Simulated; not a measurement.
The numbers below are computed, except where a source is named.
Cf IV, 95 electrons, occupied as [Rn] 5f(up 5.5, down 3.5) (fractional occupations, a model configuration). Level of theory: scalar-relativistic Kohn-Sham, BLYP, spin-polarised, spherical densities, finite nucleus; Fermi nuclear charge, rms radius 5.84 fm (estimated from 0.836 A^(1/3) + 0.57 fm) (a radial shooting solver on a logarithmic mesh with Libxc functionals).

Unscreened Slater integrals over Kohn-Sham orbitals (cm^-1). They are taken over the spin-up orbitals.

integral    value
F0(5f,5f)  178320
F2(5f,5f)   88390
F4(5f,5f)   57650
F6(5f,5f)   42305
F0(5f,6p)  140260
F2(5f,6p)   61547
G2(5f,6p)   39708
G4(5f,6p)   29432
F0(5f,6s)  162360
G3(5f,6s)   50417
F0(6p,6p)  123730
F2(6p,6p)   67772
F0(6p,6s)  135540
G1(6p,6s)   83331
F0(6s,6s)  153420

Derived for the open shells (J is the average intra-shell exchange parameter used in DFT+U). 5f: F4/F2 = 0.652, F6/F2 = 0.479, J = (286 F2 + 195 F4 + 250 F6)/6435 = 7319 cm^-1.

The calculation behind this took 0.39 s of wall time on one thread (processor not recorded).
